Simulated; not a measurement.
Isolated molecules relaxed with PBE0-D4/def2-TZVP; ΔE leaves out vibrations. CBS: MP2 limit from def2 TZ/QZ plus the TZ coupled-cluster correction, frozen cores. Functionals use def2-TZVPP. B3LYP here is the variant with VWN-RPA as its local correlation; programs differ in this. For Br outer-core shells are correlated without core-valence functions, which leaves a few kJ/mol of doubt a bond. Scalar relativity is left out up to krypton. One conformer a species, not always the lowest. Close contacts that the SMILES don't draw, and that count in the energies: Br···B 2.46 Å in `CBC(Cl)Br`.

`CBC(Cl)Br` + CH₃NH₂ → `CBNC` + `ClCBr`  (ligand exchange at a B–C bond)

| level | ΔE (kcal/mol) |
| --- | --- |
| r2SCAN-D4 | -29.1 |
| B3LYP-D4 | -30.6 |
| PBE0 | -30.4 |
| HF/def2-TZVPP | -34.0 |
| SCS-MP2/def2-TZVPP | -30.2 |
| CCSD(T)/def2-TZVPP | -29.7 |
| HF/def2-QZVPP | -34.1 |
| MP2/def2-QZVPP | -28.9 |

Question: What does CCSD(T)/CBS give? (An estimate is asked.)

Answer: The calculation gave: -29.4 kcal/mol. The listed levels differ from it by 0.3, -1.2, -1.0, -4.6, -0.8, -0.3, -4.7, 0.5 kcal/mol.

Largest T1 diagnostic among the species: 0.011.

The D4 term adds +1.8 kcal/mol with B3LYP and +1.0 kcal/mol with PBE0; it sums over pairs of atoms, weighted by their polarisabilities, and B3LYP, whose exchange is more repulsive, gets the larger term. In def2-TZVPP, CCSD(T) changes the Hartree–Fock value by +4.3 kcal/mol (the triples alone add +0.8 kcal/mol) and MP2 changes it by +4.9 kcal/mol.

CCSD(T)/CBS has its own doubt, a few kJ/mol and more with outer-core shells, so smaller differences from it don't rank the levels.

Wall-clock times of runs on species here (5 to 12 atoms): PBE0-D4/def2-TZVPP single point (4 runs), 1.1 to 4.3 s each; r2SCAN-D4/def2-TZVPP single point (4 runs), 1.9 to 6.5 s each; MP2/def2-QZVPP single point (4 runs), 4.7 to 31 s each; CCSD(T)/def2-TZVPP single point (4 runs), 4.9 s to 4.5 min each. They ran on 2 to 4 threads of Arm Neoverse V1 or Arm Neoverse V2 (where recorded). Some hosts were shared with other jobs. The program was a development build.
